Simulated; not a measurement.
The numbers below are computed, except where a source is named.
Species: Ne III. Configuration: [He] 2s2 2p(up 3, down 1) (the NIST ground configuration). Code: a radial shooting solver on a logarithmic mesh with Libxc functionals. Model: non-relativistic Kohn-Sham, PBE, spin-polarised, spherical densities, point nucleus.

Radial electron density D(r) = 4 pi r^2 rho(r):

```
   r/bohr * D(r) (the largest magnitude, 10.9, reaches the edge; | marks zero)
 0.006798 | *
 0.007543 | *
  0.00837 | *
 0.009213 |  *
  0.01022 |  *
  0.01134 |   *
  0.01259 |    *
  0.01385 |     *
  0.01537 |      *
  0.01706 |       *
  0.01893 |         *
  0.02083 |          *
  0.02312 |            *
  0.02565 |               *
  0.02846 |                 *
  0.03133 |                    *
  0.03477 |                       *
  0.03858 |                          *
   0.0428 |                              *
  0.04712 |                                 *
  0.05228 |                                     *
  0.05801 |                                         *
  0.06437 |                                             *
  0.07085 |                                                *
  0.07862 |                                                   *
  0.08724 |                                                     *
   0.0968 |                                                      *
   0.1066 |                                                      *
   0.1182 |                                                     *
   0.1312 |                                                   *
   0.1456 |                                                *
   0.1602 |                                             *
   0.1778 |                                        *
   0.1973 |                                    *
   0.2189 |                               *
    0.241 |                            *
   0.2674 |                         *
   0.2967 |                        *
   0.3292 |                        *
   0.3624 |                         *
   0.4021 |                           *
   0.4461 |                              *
    0.495 |                                *
   0.5449 |                                  *
   0.6046 |                                   *
   0.6709 |                                  *
   0.7444 |                                *
   0.8195 |                             *
   0.9093 |                         *
    1.009 |                    *
    1.119 |                *
    1.232 |           *
    1.367 |        *
    1.517 |     *
    1.684 |  *
    1.853 | *
    2.056 |*
    2.282 *
    2.532 *
    2.787 *
    3.092 *
```

D(r) has 2 maxima, at r = 0.104, 0.614 bohr, and minima at 0.311 bohr, inside which lie 2.21 electrons.

The calculation behind this took 0.08 s (wall time) on one thread (processor not recorded).
